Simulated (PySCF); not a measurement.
Finite-field polarisability of Tl⁻ (thallium, charge -1)

[Xe] 4f14 5d10 6s2 6p2, high-spin 3P determinant. Computed with PySCF 2.14 in aug-cc-pVTZ-PP with ECP60MDF (6s5p4d2f, 55 functions), with scalar relativity through the core potential. Frozen: 5s2 5p6 5d10. Energy changes in a uniform field (μhartree):

| axis | F (au) | HF | MP2 | CCSD | CCSD(T) |
| --- | --- | --- | --- | --- | --- |
| x | 0.00098 | -99.369 | -96.854 | -99.669 | -100.206 |
| x | 0.00196 | -397.495 | -387.359 | -398.608 | -400.741 |
| y | 0.00057 | -101.624 | -89.149 | -94.945 | -94.625 |
| y | 0.00114 | -408.829 | -355.922 | -380.056 | -378.582 |
| z | 0.00057 | -101.624 | -89.149 | -94.945 | -94.625 |
| z | 0.00114 | -408.829 | -355.922 | -380.056 | -378.582 |

Question: Derive α along x at CCSD(T) from the two fields.

Answer: With ΔE = −αF²/2 − γF⁴/24, α = −(16 ΔE(F) − ΔE(2F))/(6F²) = 208.7 bohr³.

Question: And the mean polarisability at each level?

Answer: HF 485.2, MP2 433.3, CCSD 458.7, CCSD(T) 457.9 bohr³.

The polarisability of an anion needs two sets of diffuse s and p functions; this basis lacks them, so these values show the method and not the converged property.

Spin-orbit coupling is strong in this species (close to jj coupling), so the high-spin LS determinant is a model state, not a physical level.
